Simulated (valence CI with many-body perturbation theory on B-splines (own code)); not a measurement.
# Missing levels of Bh102+

Level of theory: valence CI with perturbative core correlation (CI+MBPT): three valence electrons over a frozen Dirac-Fock core [He], radial functions for each j: 11 s, 11 p, 10 d, 8 f, 5 g, 2 h, with the one-electron correlation potential Σ1 (screened to all orders), the two-electron term Σ2, the three-electron term Σ3, Breit, model QED; selected single and double excitations, second order for the rest, scaled by the run's own slope (own B-spline code, finite nucleus).

No measured spectrum was set against this ion. As an estimate, large intervals hold to a few tenths of a per cent, small ones and those within an open d or f shell to about a per cent.

```
                     Level  E (× 10³ cm⁻¹)
        (2s^2 2p1/2) J=1/2            0.00
        (2s 2p1/2^2) J=1/2          4126.7
        (2s^2 2p3/2) J=3/2           71637
(2s 2p1/2 2p3/2) J=3/2 [a]               ?
    (2s 2p1/2 2p3/2) J=5/2               ?
(2s 2p1/2 2p3/2) J=3/2 [b]           75847
    (2s 2p1/2 2p3/2) J=1/2           75886
     (2p1/2^2 2p3/2) J=3/2           80006
        (2s 2p3/2^2) J=5/2          146270
        (2s 2p3/2^2) J=1/2          147810
        (2s 2p3/2^2) J=3/2               ?
     (2p1/2 2p3/2^2) J=3/2          150880
     (2p1/2 2p3/2^2) J=5/2               ?
     (2p1/2 2p3/2^2) J=1/2               ?
           (2s^2 3s) J=1/2          218600
        (2s^2 3p1/2) J=1/2          219840
   (2s 2p1/2 3s) J=1/2 [a]          221210
       (2s 2p1/2 3s) J=3/2          221470
   (2s 2p1/2 3s) J=1/2 [b]               ?
(2s 2p1/2 3p1/2) J=1/2 [a]          222220
```

Levels are named by their leading jj configuration (3d3/2^4 stands for four electrons in 3d with j = 3/2), which in mixed levels can hold well under half, so a name can repeat and another be missing. Letters in brackets count levels of one name in rising energy.

Task: The levels stand in rising order. What does the calculation give for the missing energies?

Result: (2s 2p1/2 2p3/2) J=3/2 [a] 74417; (2s 2p1/2 2p3/2) J=5/2 74723; (2s 2p3/2^2) J=3/2 147830; (2p1/2 2p3/2^2) J=5/2 150990; (2p1/2 2p3/2^2) J=1/2 151870; (2s 2p1/2 3s) J=1/2 [b] 222040.

Cost: the calculation behind this took 99 s (wall time) on one thread of Arm Neoverse V1. The host was shared with other jobs.
